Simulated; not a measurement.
Mn, 25 electrons, occupied as [Ar] 3d5 4s2. Calculated with a radial shooting solver on a logarithmic mesh with Libxc functionals: scalar-relativistic Kohn-Sham, exchange-only PBE, spin-polarised, spherical densities, finite nucleus; open shells are filled with parallel spins first; Fermi nuclear charge, rms radius 3.7057 fm.

Normalised radial functions P(r) = r R(r), r in bohr:

r	3p up
0.003088	0.0018
0.003566	0.0024
0.004118	0.0031
0.004718	0.0040
0.005449	0.0053
0.006293	0.0069
0.007267	0.0090
0.008393	0.0118
0.009693	0.0154
0.01119	0.0201
0.01293	0.0261
0.01493	0.0337
0.01724	0.0435
0.01975	0.0552
0.02281	0.0706
0.02635	0.0898
0.03043	0.1135
0.03514	0.1424
0.04058	0.1771
0.04687	0.2180
0.05413	0.2651
0.06251	0.3181
0.07219	0.3755
0.08338	0.4349
0.09552	0.4894
0.1103	0.5403
0.1274	0.5774
0.1471	0.5920
0.1699	0.5750
0.1962	0.5174
0.2266	0.4125
0.2617	0.2573
0.3023	0.0550
0.3491	-0.1837
0.4	-0.4260
0.4619	-0.6767
0.5335	-0.8941
0.6161	-1.0510
0.7115	-1.1278
0.8217	-1.1177
0.949	-1.0291
1.096	-0.8825
1.266	-0.7046
1.462	-0.5228
1.688	-0.3588
1.934	-0.2328
2.234	-0.1346
2.58	-0.0702
2.979	-0.0326
3.44	-0.0133
3.973	-0.0046
4.589	-0.0014
5.3	-0.0003
6.12	-0.0001
7.068	0.0000
8.098	0.0000
9.352	0.0000
10.8	0.0000
12.47	0.0000
14.41	0.0000
16.64	0.0000

3p up: eigenvalue -55.303 eV, 1 radial node at r = 0.313 bohr, <r> = 0.904 bohr, 90 % of the charge inside 1.39 bohr.

Run time: the run behind this needed 0.2 s of wall time on one thread (processor not recorded).
